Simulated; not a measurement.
Reaction (substitution at a C–S bond): `C[S][Zn][OH]` + `C[NH][Hf]([Cl])([O]C)[N](C)C` → `C[O][Hf]([Cl])([N](C)C)[N](C)C` + `[OH][Zn][SH]`

Computed with an electronic-structure code on PBE0-D4/def2-TZVP structures; ΔE is electronic, products minus reactants. CCSD(T)/CBS adds triple-zeta CCSD(T) − MP2 to the extrapolated MP2 energy (def2 sets, frozen cores). DFT in def2-TZVPP. def2 core potentials past Kr. For Hf outer-core shells are correlated without core-valence functions, which leaves a few kJ/mol of doubt a bond. Scalar relativity is left out up to krypton. Each species was taken in one conformer, which may not be the lowest.

`C[S][Zn][OH]`:

```xyz
8

C     1.572   -0.503    0.039
S     0.732    0.793    1.010
Zn   -1.244    0.790    0.169
O    -2.845    0.878   -0.591
H     2.594   -0.548    0.414
H     1.109   -1.478    0.179
H     1.604   -0.256   -1.021
H    -3.523    0.325   -0.200
```

`C[NH][Hf]([Cl])([O]C)[N](C)C`:

```xyz
22

C     0.473   -2.901    1.160
N     0.772   -1.499    0.950
Hf   -0.587   -0.092    0.407
Cl   -2.239    0.065    2.138
O    -1.383   -0.511   -1.284
C    -1.875   -1.142   -2.419
N     0.454    1.627    0.223
C     1.035    2.122    1.450
C     0.686    2.493   -0.903
H     1.007   -3.558    0.463
H     0.706   -3.230    2.180
H    -0.597   -3.086    1.014
H     1.756   -1.307    1.081
H    -1.774   -0.488   -3.292
H    -2.936   -1.383   -2.295
H    -1.330   -2.070   -2.622
H     0.821    1.447    2.290
H     0.635    3.108    1.725
H     2.129    2.210    1.377
H     0.221    2.084   -1.803
H     0.269    3.496   -0.735
H     1.760    2.615   -1.103
```

`C[O][Hf]([Cl])([N](C)C)[N](C)C`:

```xyz
25

C     2.714    2.161    0.258
O     1.428    1.693    0.023
Hf   -0.089    0.689   -0.582
Cl   -1.045    1.622   -2.575
N     0.439   -1.229   -0.986
C     1.455   -1.396   -1.999
C    -0.002   -2.481   -0.432
N    -1.447    0.609    0.911
C    -1.421    1.113    2.258
C    -2.700   -0.023    0.565
H     3.451    1.356    0.164
H     2.789    2.576    1.269
H     2.972    2.952   -0.455
H     1.774   -0.427   -2.405
H     2.352   -1.894   -1.604
H     1.089   -1.988   -2.850
H    -0.763   -2.317    0.334
H     0.827   -3.033    0.035
H    -0.434   -3.136   -1.203
H    -2.213    1.857    2.427
H    -1.568    0.308    2.993
H    -0.462    1.590    2.471
H    -2.691   -0.378   -0.475
H    -2.907   -0.895    1.202
H    -3.547    0.670    0.656
```

`[OH][Zn][SH]`:

Cartesian coordinates in Å:
```
O 1.200 0.201 1.431
Zn 0.208 0.203 -0.039
S -1.009 0.347 -1.805
H 1.696 -0.603 1.596
H -2.094 -0.149 -1.183
```

Task: Is it downhill or uphill in electronic energy at CCSD(T)/CBS, and by how much? (An estimate is asked.)

Result: the program gave: Downhill: ΔE = -1.0 kcal/mol.

Task: What do these levels give: PBE-D4, PBE0-D4, PBE, r2SCAN, MP2/def2-TZVPP, MP2/def2-QZVPP? (An estimate is asked.)

Result: The calculation gave: PBE-D4 -0.4, PBE0-D4 -0.7, PBE 0.7, r2SCAN -0.3, MP2/def2-TZVPP -2.4, MP2/def2-QZVPP -1.5 kcal/mol.

Largest T1 diagnostic among the species: 0.016.

In def2-TZVPP, CCSD(T) changes the Hartree–Fock value by −2.9 kcal/mol (the triples alone add −0.3 kcal/mol) and MP2 changes it by −2.8 kcal/mol. The D4 term adds −1.6 kcal/mol with B3LYP and −1.0 kcal/mol with PBE0; it sums over pairs of atoms, weighted by their polarisabilities, and B3LYP, whose exchange is more repulsive, gets the larger term.

B3LYP here is the variant with VWN-RPA as its local correlation; programs differ in this.

Wall times of runs on species here (5 to 25 atoms): PBE-D4/def2-TZVPP single point (4 runs), 1.6 to 23 s each on 2 to 4 threads, plus one NVIDIA H100 GPU for 2 of the runs; PBE0-D4/def2-TZVPP single point (4 runs), 1.9 to 18 s each on 2 to 4 threads, plus one NVIDIA H100 GPU for 2 of the runs; MP2/def2-QZVPP single point (2 runs), 21 to 23 s each on one NVIDIA H100 GPU, with 4 threads; PBE0-D4/def2-TZVP vibrational analysis, 43 s on 2 threads; PBE0-D4/def2-TZVP relaxation (4 runs), 17 s to 5.1 min each on 2 to 4 threads, plus one NVIDIA H100 GPU for 2 of the runs; CCSD(T)/def2-TZVPP single point (2 runs), 50 s to 3.8 min each on one NVIDIA H100 GPU, with 4 threads. They ran on AMD EPYC 7R13 or Intel Xeon Platinum 8488C (where recorded). Some hosts and some GPUs were shared, so the times are rough. The program was a development build.
